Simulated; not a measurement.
Fm, 100 electrons, occupied as [Rn] 5f12 7s2.

All-electron calculation, scalar-relativistic Kohn-Sham, LDA (Slater exchange, Perdew-Wang correlation), spin-polarised, spherical densities, finite nucleus; open shells are filled with parallel spins first (spin-orbit coupling, left out, can overturn this in heavy ions); Fermi nuclear charge, rms radius 5.89 fm (estimated from 0.836 A^(1/3) + 0.57 fm). Program: a radial shooting solver on a logarithmic mesh with Libxc functionals.

Energy parts (Ry):
| part | energy |
|---|---|
| total | -69352.3014 |
| kinetic | 84701.7395 |
| electron-nucleus | -178514.2147 |
| Hartree | 25528.1656 |
| exchange-correlation | -1067.9918 |

Orbitals (lengths in bohr, moments of r in powers of bohr; <r^-3> diverges for s and p1/2; r(max) is where P^2 peaks):
| orbital | occ. | eigenvalue (Ry) | <r^-3> | r(max) |
|---|---|---|---|---|
| 1s up | 1 | -10470.38 | - | 0.006927 |
| 1s down | 1 | -10470.38 | - | 0.006927 |
| 2s up | 1 | -2023.373 | - | 0.04228 |
| 2s down | 1 | -2023.372 | - | 0.04228 |
| 2p up | 3 | -1627.365 | 68270 | 0.03708 |
| 2p down | 3 | -1627.363 | 68270 | 0.03708 |
| 3s up | 1 | -524.0586 | - | 0.1204 |
| 3s down | 1 | -524.0384 | - | 0.1204 |
| 3p up | 3 | -416.1947 | 17120 | 0.1253 |
| 3p down | 3 | -416.1734 | 17120 | 0.1253 |
| 3d up | 5 | -334.1889 | 1750 | 0.1029 |
| 3d down | 5 | -334.1714 | 1750 | 0.1029 |
| 4s up | 1 | -139.6075 | - | 0.2670 |
| 4s down | 1 | -139.5926 | - | 0.2670 |
| 4p up | 3 | -104.4877 | 4704 | 0.2896 |
| 4p down | 3 | -104.4739 | 4704 | 0.2896 |
| 4d up | 5 | -73.27143 | 445.3 | 0.2920 |
| 4d down | 5 | -73.25612 | 445.3 | 0.2920 |
| 4f up | 7 | -41.67770 | 102.8 | 0.2494 |
| 4f down | 7 | -41.65652 | 102.8 | 0.2494 |
| 5s up | 1 | -32.07596 | - | 0.5428 |
| 5s down | 1 | -32.01425 | - | 0.5426 |
| 5p up | 3 | -20.77285 | 1222 | 0.6082 |
| 5p down | 3 | -20.69744 | 1224 | 0.6079 |
| 5d up | 5 | -10.07688 | 96.96 | 0.6782 |
| 5d down | 5 | -9.99220 | 97.14 | 0.6778 |
| 5f up | 7 | -0.41682 | 11.39 | 0.8255 |
| 5f down | 5 | -0.33886 | 11.26 | 0.8256 |
| 6s up | 1 | -4.45021 | - | 1.138 |
| 6s down | 1 | -4.37875 | - | 1.140 |
| 6p up | 3 | -1.87298 | 177.5 | 1.394 |
| 6p down | 3 | -1.82351 | 174.4 | 1.398 |
| 7s up | 1 | -0.31503 | - | 3.148 |
| 7s down | 1 | -0.30898 | - | 3.176 |

The highest occupied level is 7s down at -4.204 eV. The density falls to 0.001 e/bohr^3 at r = 4.99 bohr. For comparison, the ionisation energy in NIST's Atomic Spectra Database is 6.5 eV (semi-empirical). In exact Kohn-Sham theory the highest level is minus the ionisation energy, but local and semilocal functionals leave it too shallow, through self-interaction and a potential that decays too fast; potentials with the right tail come closer.

Cost: the calculation behind this took 0.4 s of wall time on one thread (processor not recorded).
